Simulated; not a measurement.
Calculated with an electronic-structure code (gas phase, PBE0-D4/def2-TZVP geometries, no zero-point term in ΔE). CCSD(T)/CBS is the MP2 limit (def2-TZVPP, def2-QZVPP) plus CCSD(T) − MP2 in def2-TZVPP, frozen cores. DFT in def2-TZVPP. For Br outer-core shells are correlated without core-valence functions, which leaves a few kJ/mol of doubt a bond. Scalar relativity is left out up to krypton. One conformer a species, not always the lowest.

`C[SiH](Br)Br` + `O=CBBr` → `Br[SiH](Br)Br` + `CBC=O`  (redistribution)

Question: Is it downhill or uphill in electronic energy at CCSD(T)/CBS, and by how much? (An estimate is asked.)

Answer: the program gave: Nearly level: ΔE = +0.01 eV.

Question: What do these levels give: BHLYP-D4, r2SCAN0, LC-ωPBE, MP2/def2-QZVPP, MP2/CBS(def2), CCSD/CBS(def2)? (An estimate is asked.)

Answer: the program gave: BHLYP-D4 -0.06, r2SCAN0 -0.03, LC-ωPBE -0.03, MP2/def2-QZVPP 0.01, MP2/CBS(def2) -0.01, CCSD/CBS(def2) -0.01 eV.

Largest T1 diagnostic among the species: 0.016.

In def2-TZVPP, CCSD(T) changes the Hartree–Fock value by +0.10 eV (the triples alone add +0.02 eV) and MP2 changes it by +0.08 eV. At CCSD(T), def2-SVP lies +0.09 eV from the extrapolated value and def2-TZVPP +0.06 eV. Leaving LDA and LC-ωPBE aside and taking each functional with its dispersion term where it has one, the values, not all of them listed here, spread over 0.06 eV, from BHLYP-D4 to B2PLYP.

Wall times of runs on species here (5 to 9 atoms): PBE0-D4/def2-TZVPP single point (4 runs), 2.8 to 8.5 s each; PBE0-D4/def2-TZVP vibrational analysis (4 runs), 90 s to 5.1 min each. They ran on 2 to 4 threads of AMD EPYC 7571 or Intel Xeon Platinum 8488C (where recorded). Some hosts were shared with other jobs. The program was a development build.
